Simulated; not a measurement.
Input (PBE-QIDH/def2-TZVPD):

Input:
```yaml
crystal:
  periodic: [false, false, false]
  atoms:
    - {symbol: Ge, position_ang: [-0.00000000, -0.00000000, -1.55357291]}
    - {symbol: Te, position_ang: [0.00000000, 0.00000000, 0.95604486]}
basis:
  gaussian:
    orbitals: def2-TZVPD
hamiltonian:
  xc: {name: PBE-QIDH}
total_charge: 1
magnetization: {spin_polarized: true, initial_magnetization: 1}
correlation: {electrons: outside_noble_gas}
```

End of the output:

```
878 factors; integrals over basis functions are off by at most 1.3e-3 eV
mean field: 0.72 GiB planned
mean field evaluation 1: about -63772.1479 eV, gradient 1.9e1 eV
mean field evaluation 2: about -63772.2204 eV, gradient 1.9e1 eV
mean field evaluation 4: about -63775.5698 eV, gradient 4.0e0 eV
mean field evaluation 8: about -63775.6481 eV, gradient 4.2e-1 eV
mean field evaluation 16: about -63775.6513 eV, gradient 2.1e-2 eV
mean field evaluation 32: about -63776.5698 eV, gradient 1.1e-1 eV
mean field evaluation 64: about -63776.2165 eV, gradient 5.1e0 eV
mean field evaluation 96: about -63776.3572 eV, gradient 1.5e0 eV
mean field -63776.57008312 eV, -2343.7457212428 hartree, gradient 1.1e-6 eV, S^2 0.774630; 11 other end points of the search recorded, 0 dependent functions left out
23 core orbitals not correlated
reference -63776.57009237 eV, -2343.7457215826 hartree; 5, 4 occupied and 85, 86 virtual orbitals, 878 factors
second order -5.41597666 eV of doubles, -0.00000000 eV of singles
Total energy: -63778.37541792 eV, -2343.8120660729 hartree
```
